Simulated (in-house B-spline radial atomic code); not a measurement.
Settings and results of a run for the polonium ion Po⁺. Method: scalar-relativistic (X2C) BLYP, spin-polarised, spherical fractional occupations, Fermi nucleus of rms radius 5.5628 fm. Calculated with an all-electron radial atomic-structure program (B-spline basis).

Command:
```bash
python run_scf.py task.json out
```
Settings (nuclear radius in fm, mass in u):
```
Z                84
configuration    [Xe] 4f14 5d10 6s2 6p3
hamiltonian      x2c
method           b88,lyp
spin_polarised   True
nucleus          fermi
rms_radius       5.5628
atomic_mass      208.98243
speed_of_light   137.035999084
```

Output (hartree, bohr):
```
 radial grid: 80 intervals, B-splines of order 8, outer radius 60 bohr

 iter        energy (Eh)    residual
    1      -22197.688301    9.24e-01
    2      -22198.304555    1.78e-01
    3      -22198.912440    2.38e-02
    4      -22198.924373    1.20e-02
    5      -22198.925004    2.49e-03
    6      -22198.925098    2.03e-03
    7      -22198.925161    1.37e-04
    8      -22198.925161    3.92e-05
    9      -22198.925161    1.51e-06
   10      -22198.925161    6.54e-08

 total energy                    -22198.92516
 kinetic                           26084.4227
 electron-nucleus                 -56376.9435
 Hartree                            8506.9873
 exchange-correlation               -413.3917

 orbital      occ     eigenvalue          <r>       <r^2>       <1/r>       r_max
 1s up      1.000     -3413.2931    0.0146548 0.000305765     118.584    0.008452
 1s down    1.000     -3413.2911    0.0146548 0.000305765     118.584    0.008452
 2s up      1.000      -616.1586    0.0644634  0.00498995     28.0371     0.05506
 2s down    1.000      -616.1579    0.0644634  0.00498994     28.0371     0.05506
 2p up      3.000      -528.7502    0.0589582  0.00427096     21.9654     0.04548
 2p down    3.000      -528.7487    0.0589582  0.00427096     21.9653     0.04548
 3s up      1.000      -149.7964     0.168136   0.0324916     10.0081       0.156
 3s down    1.000      -149.7952     0.168136   0.0324915      10.008       0.156
 3p up      3.000      -124.7646     0.170075    0.033665      8.4172      0.1561
 3p down    3.000      -124.7632     0.170076    0.033665     8.41718      0.1561
 3d up      5.000       -98.6308     0.155052   0.0281367     7.72995      0.1274
 3d down    5.000       -98.6296     0.155052   0.0281366     7.72995      0.1274
 4s up      1.000       -35.0586     0.370123     0.15479     4.18802      0.3502
 4s down    1.000       -35.0566      0.37012    0.154786     4.18801      0.3502
 4p up      3.000       -26.8020     0.394267    0.176783     3.60143      0.3691
 4p down    3.000       -26.7999     0.394256    0.176771     3.60148      0.3691
 4d up      5.000       -17.1111     0.414539    0.198287      3.2004      0.3753
 4d down    5.000       -17.1087     0.414514     0.19826     3.20056      0.3753
 5s up      1.000        -6.5898     0.810204    0.735215      1.7452      0.7541
 5s down    1.000        -6.5842     0.810219    0.735152     1.74496      0.7542
 5p up      3.000        -4.2215     0.918954    0.951392     1.46829      0.8378
 5p down    3.000        -4.2160     0.918345    0.949706     1.46876       0.838
 4f up      7.000        -6.6494     0.429379    0.219447     2.81244      0.3347
 4f down    7.000        -6.6468     0.429325    0.219386     2.81271      0.3347
 5d up      5.000        -1.5198      1.17888     1.60271     1.11613      0.9993
 5d down    5.000        -1.5071       1.1704     1.57638     1.12269      0.9984
 6s up      1.000        -0.9285        2.027     4.61637    0.640757       1.788
 6s down    1.000        -0.8745      2.01445     4.57286    0.648203       1.768
 6p up      3.000        -0.4961      2.60488     7.68225    0.485317       2.234
```

Time taken, with all properties: 0.41 s on 1 thread of Arm Neoverse V2, on a shared host.

One-electron X2C: radii and densities carry no picture-change correction, so inner-shell <1/r> comes out high (for 1s by about 2 % at Z = 33, 5 % at 54, 10 % at 75, 30 % at 118) and <r> low.
